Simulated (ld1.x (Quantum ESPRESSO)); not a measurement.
# Building the ultrasoft potential for iridium (Ir) (PBE, fully relativistic).

* Element: Ir (Z = 77)
* Generator: ld1.x (Quantum ESPRESSO) 7.5
* Type: ultrasoft
* Functional: PBE
* Relativity: fully relativistic
* Frozen core: [Kr] 4d10 4f14
* Valence charge: 17
* Reference configuration: 5s2 5p6 5d7 6s1.5 6p0 (charge +0.5)
* Partial waves: 5s (bound): rcut 1.25, rcutus 1.40 bohr; 6s (bound): rcut 1.25, rcutus 1.40 bohr; 5p (bound): rcut 1.50, rcutus 1.70 bohr; 6p (bound, empty): rcut 1.50, rcutus 1.70 bohr; 5d (bound): rcut 1.40, rcutus 1.85 bohr; 5d channel at 0.05 Ry: rcut 1.40, rcutus 1.85 bohr
* Local potential: all-electron potential smoothed inside 1.40 bohr (lloc = -1)
* Core correction: none
* Augmentation charge: PSQ, inside the norm-conserving radii

Open shells are filled in proportion to 2j + 1 (rel_dist='average').

Task: Is the overlap operator S = 1 + Σ q|β⟩⟨β| positive definite (Bessel basis up to 400 Ry)?

Result: No: its lowest eigenvalue is -0.056, in the p1/2 channel, so the generalised eigenproblem breaks down once the basis is large enough.

Its largest configuration-test error is -0.1 meV (5s2 5p6 5d7 6s2 6p0). Test run stopped at test 2 of 7 (negative rho).

The ghost test of this file was not conclusive. Its overlap operator is not positive definite in a basis up to 400 Ry (lowest eigenvalue p1/2 -0.06), so the file is unfit for use: the generalised eigenproblem breaks down once the basis is large enough, and its test numbers describe a broken file.

Timing: the calculation behind this needed 1.6 s on one thread (processor not recorded).
